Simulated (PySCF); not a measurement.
Molfile (atoms numbered from 1):
```
C2H12BNO2Si2
     RDKit          3D

 20 19  0  0  0  0  0  0  0  0999 V2000
   -1.8430    2.3893    0.6307 C   0  0  0  0  0  0  0  0  0  0  0  0
   -0.7831    1.4950    0.8862 O   0  0  0  0  0  0  0  0  0  0  0  0
   -0.6954    0.2846    0.2780 B   0  0  0  0  0  0  0  0  0  0  0  0
   -1.6532   -0.0738   -0.6134 O   0  0  0  0  0  0  0  0  0  0  0  0
   -1.6278   -1.2794   -1.3293 C   0  0  0  0  0  0  0  0  0  0  0  0
    0.9570   -0.7914    0.7765 Si  0  0  2  0  0  4  0  0  0  0  0  0
    1.6573    0.0362    2.1325 N   0  0  0  0  0  0  0  0  0  0  0  0
    2.3993   -0.9296   -1.0872 Si  0  0  0  0  0  4  0  0  0  0  0  0
   -1.4867    3.4117    0.8210 H   0  0  0  0  0  0  0  0  0  0  0  0
   -2.1988    2.3116   -0.4076 H   0  0  0  0  0  0  0  0  0  0  0  0
   -2.6906    2.1833    1.3043 H   0  0  0  0  0  0  0  0  0  0  0  0
   -0.9280   -2.0109   -0.8905 H   0  0  0  0  0  0  0  0  0  0  0  0
   -2.6353   -1.7219   -1.3272 H   0  0  0  0  0  0  0  0  0  0  0  0
   -1.3310   -1.0962   -2.3744 H   0  0  0  0  0  0  0  0  0  0  0  0
    0.6327   -2.2219    1.1123 H   0  0  0  0  0  0  0  0  0  0  0  0
    1.3566    0.9956    2.2684 H   0  0  0  0  0  0  0  0  0  0  0  0
    2.6209   -0.0995    2.4119 H   0  0  0  0  0  0  0  0  0  0  0  0
    2.7092    0.4338   -1.6285 H   0  0  0  0  0  0  0  0  0  0  0  0
    1.7903   -1.7300   -2.2015 H   0  0  0  0  0  0  0  0  0  0  0  0
    3.7050   -1.5753   -0.7314 H   0  0  0  0  0  0  0  0  0  0  0  0
  1  2  1  0
  2  3  1  0
  3  4  1  0
  4  5  1  0
  3  6  1  0
  6  7  1  0
  6  8  1  0
  1  9  1  0
  1 10  1  0
  1 11  1  0
  5 12  1  0
  5 13  1  0
  5 14  1  0
  6 15  1  1
  7 16  1  0
  7 17  1  0
  8 18  1  0
  8 19  1  0
  8 20  1  0
M  END
```

- σ from GIAO-PBE0/pcSseg-1
- PBE0-D3(BJ)/def2-SVP geometry
- program: PySCF 2.14.0 with density-fitted response routines
- one computed conformer, no solvent, non-relativistic Hamiltonian, equivalent nuclei averaged

Referencing at the same level of theory: 13C (184.41 ppm) and 1H (31.27 ppm) and 29Si (351.99 ppm) against TMS; H2O for 17O (334.56 ppm); BF3·OEt2 for 11B (100.73 ppm); NH3 for 15N (265.67 ppm).

| atoms | nucleus | count | δ (ppm) |
| --- | --- | --- | --- |
| Si6 | 29Si | 1 | ? |
| B3 | 11B | 1 | 31.9 |
| N7 | 15N | 1 | -8.8 |
| Si8 | 29Si | 1 | ? |
| O2/O4 | 17O | 2 | 132.4 |
| H18/H19/H20 | 1H | 3 | 3.37 |
| C1/C5 | 13C | 2 | 53.7 |
| H9/H10/H11/H12/H13/H14 | 1H | 6 | 3.66 |
| H15 | 1H | 1 | ? |
| H16/H17 | 1H | 2 | -0.26 |

Problem. Complete the table.

Solution. 
- H15: 5.22 ppm, hydrogen on a silicon bonded to B, N, Si
- Si6: -63.8 ppm, silicon bonded to B, N, Si, H
- Si8: -110.8 ppm, silicon bonded to Si, 3 H

The OH or NH signal is concentration- and solvent-dependent in practice; the value given is the gas-phase one. Shifts are as computed. Against solution values, carbons near 30 ppm lie about +2 ppm off and those near 130 ppm about +5 ppm. Of 1211 compounds with measured shifts, 218 miss one by over three times the rms of a fit or turn the order of signals round; such compounds aren't used in these exercises. Experimental scales use liquid or dissolved standards, which lie at an offset from isolated NH3 (liquid NH3: subtract about 20 ppm) and H2O (liquid H2O: subtract about 36 ppm).

The PBE0/pcSseg-1 NMR shielding run behind this (20 atoms in its input) took 30 s (wall time) on one thread of Arm Neoverse V2, with a peak memory of 1 GiB. The host was shared with other jobs, which can slow a run.
